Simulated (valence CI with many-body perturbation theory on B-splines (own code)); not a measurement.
# Rf54+ in brief

Level of theory: relativistic CI+MBPT: four valence electrons over a frozen Dirac-Fock core [Kr] 4d10, radial functions for each j: 7 s, 7 p, 7 d, 7 f, 4 g, 2 h, with the one-electron correlation potential Σ1, the two-electron term Σ2, the three-electron term Σ3, Breit, model QED; selected CI, second order for the rest, scaled by the run's own slope (own B-spline code, finite nucleus).

No measured spectrum was set against this ion. As an estimate, large intervals hold to a few tenths of a per cent, small ones and those within an open d or f shell to about a per cent. The list stops below the first excitations out of the core. The start configuration was taken from a lighter ion of the sequence.

Levels are named by their leading jj configuration (3d3/2^4 stands for four electrons in 3d with j = 3/2), which in mixed levels can hold well under half, so a name can repeat and another be missing.

Rates and lifetimes use the calculated energies. Strong lines usually hold to 10 to 20 %, long lifetimes can be off by a factor of two.

Q: What is the ground level?

A: (4f5/2^4) J=4, composition 40 % 4f4 3H + 37 % 4f4 5I + 10 % 4f4 1G, g = 0.782.

Q: How well does LS coupling describe the low levels?

A: Among the lowest 20 levels the leading LS term, summed over configurations, holds 39 % on average. For single configurations the figures are 39 % in LS and 95 % in jj coupling. Terms mix most in the J = 4 level at 382420 cm⁻¹, where the leading one holds 21 %.

Q: What is the ionisation energy?

A: 3140.8 eV.

Q: Name the longest-lived excited levels whose lifetime is computed, and their main decay.

A: (4f5/2^4) J=2 at 53231 cm⁻¹ lives 25.5 s, mostly by E2 to (4f5/2^4) J=4; (4f5/2^3 4f7/2) J=8 at 260300 cm⁻¹ lives 995 ms, mostly by M1 to (4f5/2^3 4f7/2) J=7; (4f5/2^3 4f7/2) J=7 at 255200 cm⁻¹ lives 161 ms, mostly by M1 to (4f5/2^3 4f7/2) J=6.

Cost: the calculation behind this took 2.3 min on one thread of Intel Xeon at 2.3 GHz. The host was shared, so the time is rough.
